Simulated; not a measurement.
Isolated molecules relaxed with PBE0-D4/def2-TZVP; ΔE leaves out vibrations. CBS: MP2 limit from def2 TZ/QZ plus the TZ coupled-cluster correction, frozen cores. This one scheme is used for every species. DFT in def2-TZVPP. Scalar relativity is left out up to krypton.

Consider the silylene formation by 1,1-elimination: `Cl[SiH2][ZnH]` → `[SiH]Cl` + `[ZnH2]`.

CCSD(T)/CBS gives +216.3 kJ/mol.

Another level gave +216.8 kJ/mol. Which?
A. ωB97X-V/def2-TZVPP
B. BLYP-D4/def2-TZVPP
C. PBE-D4/def2-TZVPP
D. HF/def2-TZVPP

C. PBE-D4 216.8, ωB97X-V 224.1, BLYP-D4 193.8, HF/def2-TZVPP 202.1 kJ/mol.

Largest T1 diagnostic among the species: 0.016.

From r2SCAN to r2SCAN0 (25 % exact exchange), in def2-TZVPP and without D4, ΔE moves by +4.3 kJ/mol. At CCSD(T), def2-SVP lies −12.1 kJ/mol from the extrapolated value and def2-TZVPP −9.6 kJ/mol. The D4 term adds +8.6 kJ/mol with B3LYP and +4.7 kJ/mol with PBE0; it sums over pairs of atoms, weighted by their polarisabilities, and B3LYP, whose exchange is more repulsive, gets the larger term.

B3LYP here is the variant with VWN-RPA as its local correlation; programs differ in this.

Wall-clock times of runs on species here (3 to 6 atoms): CCSD(T)/def2-SVP single point, 0.55 s; PBE0-D4/def2-TZVP vibrational analysis (3 runs), 9 to 68 s each. They ran on 2 threads of AMD EPYC 7B13 (where recorded). Some hosts were shared with other jobs. The program was a development build.
